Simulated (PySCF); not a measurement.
Isomers of C3H5N. All species are isolated molecules in the gas phase. One relaxed conformer stands for each flexible species; it need not be the lowest. Strings in code marks are SMILES.

A: `C(NC)#C`
B: `NC1=CC1`
C: `C1C=NC1`

Problem. Rank these by dipole moment (lowest first), as PBE-D3(BJ)/def2-TZVP // B3LYP-D3(BJ)/def2-TZVP in PySCF 2.14.0 gives it.

Solution. A (1.91 D), B (2.11 D), C (2.32 D)
